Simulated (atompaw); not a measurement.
# Plane-wave convergence, PAW (atompaw) potential for Mo

```
Element                 : molybdenum
Generator               : atompaw 4.2.0.5
Type                    : PAW
Functional              : PBEsol
Relativity              : scalar-relativistic
Frozen core             : [Ar] 3d10
Valence charge          : 14
Reference configuration : 4s2 4p6 4d5 5s0 5p0 (charge +1)
Partial waves           : 4s (bound); 5s (bound, empty); 4p (bound); 5p (bound, empty); 4d (bound); 4d channel at -0.45 Ry
Local potential         : troulliermartins scheme with l = 3 at 0 Ry, radius 1.85 bohr
Core correction         : smooth core density matched at 2.40 bohr
Augmentation charge     : gaussian compensation charge, radius 2.05 bohr; PAW radius 2.55 bohr; waves and projectors: bloechl
```

The pseudo-atom Hamiltonian at the reference potential is diagonalised in spherical Bessel functions j_l(qr) that vanish at 20 bohr, with q² up to the cutoff. All-electron valence levels (Ry): 4s -5.2224, 5s -0.7202, 4p -3.3256, 5p -0.4272, 4d -0.7655.

Question: How do the lowest levels (Ry) of each channel move with the cutoff, and are there ghosts?

Answer:

```csv
cutoff (Ry),s #1,s #2,p #1,p #2,p #3,d #1,d #2,f #1,Σ f·Δε (mRy)
8,-1.7790,-0.6663,-0.7171,-0.2015,-0.0658,-0.5653,-0.1329,-0.0558,23538.7
18,-4.9398,-0.7150,-2.5219,-0.4024,-0.1289,-0.7398,-0.1460,-0.0559,5515.5
35,-5.2067,-0.7201,-3.3073,-0.4264,-0.1341,-0.7622,-0.1472,-0.0559,157.3
50,-5.2149,-0.7201,-3.3239,-0.4271,-0.1343,-0.7651,-0.1472,-0.0559,26.7
80,-5.2221,-0.7202,-3.3253,-0.4272,-0.1343,-0.7654,-0.1483,-0.0559,2.9
120,-5.2224,-0.7202,-3.3256,-0.4272,-0.1343,-0.7655,-0.1484,-0.0559,0.1
400,-5.2224,-0.7202,-3.3256,-0.4272,-0.1343,-0.7655,-0.1485,-0.0559,0.0
```

Result: no extra level below or beside the all-electron valence levels (s, p, d, f tested); 10 mRy is reached at 70 Ry and 1 mRy at 100 Ry.

Run time: the atompaw run behind this took 4.3 s (wall time) on one thread (processor not recorded).
